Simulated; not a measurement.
The numbers below are computed, except where a source is named.
All-electron atom: Fm2+ in [Rn] 5f10.5 6d1 7p0.5 (fractional occupations, a model configuration). Level of theory: Dirac Kohn-Sham, LDA (Slater exchange, Perdew-Wang correlation), spin-unpolarised, spherical densities, finite nucleus; open shells fill j = l - 1/2 first; Fermi nuclear charge, rms radius 5.89 fm (estimated from 0.836 A^(1/3) + 0.57 fm) (a radial shooting solver on a logarithmic mesh with Libxc functionals).

Radial electron density D(r) = 4 pi r^2 rho(r):

```
   r/bohr * D(r) (the largest magnitude, 197, reaches the edge; | marks zero)
 0.001125 |           *
  0.00132 |             *
  0.00155 |                *
 0.001818 |                   *
 0.002151 |                      *
 0.002524 |                          *
 0.002962 |                              *
 0.003476 |                                  *
 0.004079 |                                     *
 0.004787 |                                        *
 0.005663 |                                           *
 0.006646 |                                            *
 0.007799 |                                             *
 0.009152 |                                            *
  0.01074 |                                          *
   0.0126 |                                        *
  0.01491 |                                       *
   0.0175 |                                       *
  0.02053 |                                         *
  0.02409 |                                             *
  0.02827 |                                                  *
  0.03345 |                                                     *
  0.03925 |                                                      *
  0.04606 |                                                   *
  0.05405 |                                               *
  0.06343 |                                            *
  0.07444 |                                              *
  0.08806 |                                                  *
   0.1033 |                                                      *
   0.1213 |                                                   *
   0.1423 |                                           *
    0.167 |                                    *
    0.196 |                                   *
   0.2318 |                                       *
    0.272 |                                       *
   0.3192 |                                *
   0.3746 |                      *
   0.4396 |                *
   0.5201 |              *
   0.6103 |             *
   0.7162 |            *
   0.8405 |         *
   0.9863 |      *
    1.157 |    *
    1.369 |   *
    1.607 |  *
    1.886 | *
    2.213 |*
    2.597 *
    3.047 *
    3.605 *
     4.23 *
    4.964 *
    5.825 *
    6.836 *
    8.022 *
     9.49 *
```

D(r) has 4 maxima, at r = 0.00749, 0.0371, 0.105, 0.255 bohr, and minima at 0.0160, 0.0655, 0.184 bohr, inside which lie 2.13, 10.80, 30.31 electrons.

The calculation behind this took 0.29 s of wall time on one thread (processor not recorded).
